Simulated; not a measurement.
Reactions of FH8NSi3 (`N[SiH2][SiH](F)[SiH3]`).

Isolated molecules relaxed with PBE0-D4/def2-TZVP; ΔE leaves out vibrations. CBS: MP2 limit from def2 TZ/QZ plus the TZ coupled-cluster correction, frozen cores. This one scheme is used for every species. Functionals use def2-TZVPP. def2 core potentials past Kr. For Ga, Se, Sn outer-core shells are correlated without core-valence functions, which leaves a few kJ/mol of doubt a bond. Scalar relativity is left out up to krypton. One conformer a species, not always the lowest.

| reaction | HF/CBS(def2) (kcal/mol) | ωB97M-V (kcal/mol) |
| --- | --- | --- |
| `N[SiH2][SiH](F)[SiH3]` + `OC(F)[SiH3]` → `FC([SiH3])O[SiH3]` + `N[SiH2][SiH2]F` | -26.3 | -20.6 |
| `N[SiH2][SiH](F)[SiH3]` + `OB(O)O` → `OB(O)O[SiH3]` + `N[SiH2][SiH2]F` | -28.9 | -22.1 |
| `N[SiH2][SiH](F)[SiH3]` + H₂Se → `N[SiH2][SeH]` + `F[SiH2][SiH3]` | -21.8 | -19.4 |
| `N[SiH2][SiH](F)[SiH3]` + `[CH3][GaH][F]` → `[CH3][Ga]([F])[SiH3]` + `N[SiH2][SiH2]F` | -6.0 | -5.2 |
| `N[SiH2][SiH](F)[SiH3]` + CH₃SH → `CS[SiH](F)[SiH3]` + `N[SiH3]` | -19.3 | -19.3 |
| `N[SiH2][SiH](F)[SiH3]` + NH₃ → `N[SiH2]N` + `F[SiH2][SiH3]` | -22.5 | -17.8 |
| `N[SiH2][SiH](F)[SiH3]` + `[OH][Sn][OH]` → `[OH][Sn][O][SiH3]` + `N[SiH2][SiH2]F` | -33.2 | -26.2 |
| `N[SiH2][SiH](F)[SiH3]` + `CCCO` → `CCCO[SiH3]` + `N[SiH2][SiH2]F` | -28.2 | -22.2 |
| `N[SiH2][SiH](F)[SiH3]` + `N[SiH](S)Cl` → `N[SiH2]S[SiH](N)Cl` + `F[SiH2][SiH3]` | -20.4 | -21.9 |
| `N[SiH2][SiH](F)[SiH3]` + `C[SiH2]O` → `C[SiH2]O[SiH2]N` + `F[SiH2][SiH3]` | -40.6 | -33.9 |

Task: Give the CCSD(T)/CBS values in the same order. (An estimate is asked.)

Result: the program gave: -19.9, -21.6, -19.4, -5.4, -18.7, -16.8, -25.7, -21.5, -20.9, -33.3 kcal/mol.

Largest T1 diagnostic: 0.018, for `[OH][Sn][OH]`.

Wall times of runs on species here (3 to 15 atoms): PBE0-D4/def2-TZVPP single point (24 runs), 0.35 to 8 s each on 2 to 4 threads, plus one NVIDIA H100 GPU for one of the runs; CCSD(T)/def2-TZVPP single point (24 runs), 1.4 s to 12 min each on 2 to 4 threads, plus one NVIDIA H100 GPU for 3 of the runs. They ran on various AMD EPYC, Arm Neoverse and Intel Xeon processors (where recorded). Some hosts and some GPUs were shared, and the program was a development build.
